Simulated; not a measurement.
`C[SiH](O)I` + `N[SiH](N)O` → `CN[SiH](N)O` + `O[SiH2]I`  (substitution at a C–Si bond)

Calculated with an electronic-structure code (gas phase, PBE0-D4/def2-TZVP geometries, no zero-point term in ΔE). CCSD(T)/CBS is the MP2 limit (def2-TZVPP, def2-QZVPP) plus CCSD(T) − MP2 in def2-TZVPP, frozen cores. def2 core potentials past Kr. For I outer-core shells are correlated without core-valence functions, which leaves a few kJ/mol of doubt a bond. Each species was taken in one conformer, which may not be the lowest.

```
         level  ΔE (kJ/mol)
MP2/def2-TZVPP         99.5
CCSD/CBS(def2)         96.0
```

Question: What does CCSD(T)/CBS give? (An estimate is asked.)

Answer: The calculation gave: +97.1 kJ/mol. The listed levels differ from it by 2.4, -1.1 kJ/mol.

Largest T1 diagnostic among the species: 0.010.

In def2-TZVPP, CCSD(T) changes the Hartree–Fock value by +8.2 kJ/mol (the triples alone add +1.0 kJ/mol) and MP2 changes it by +13.4 kJ/mol.

CCSD(T)/CBS has its own doubt, a few kJ/mol and more with outer-core shells, so smaller differences from it don't rank the levels.

Wall times of runs on species here (6 to 13 atoms): PBE0-D4/def2-TZVPP single point (4 runs), 2.7 to 14 s each; CCSD(T)/def2-TZVPP single point (4 runs), 88 s to 4.5 min each. They ran on 2 to 4 threads of AMD EPYC or Arm Neoverse V1 (where recorded). Some hosts were shared, so the times are rough. The program was a development build.
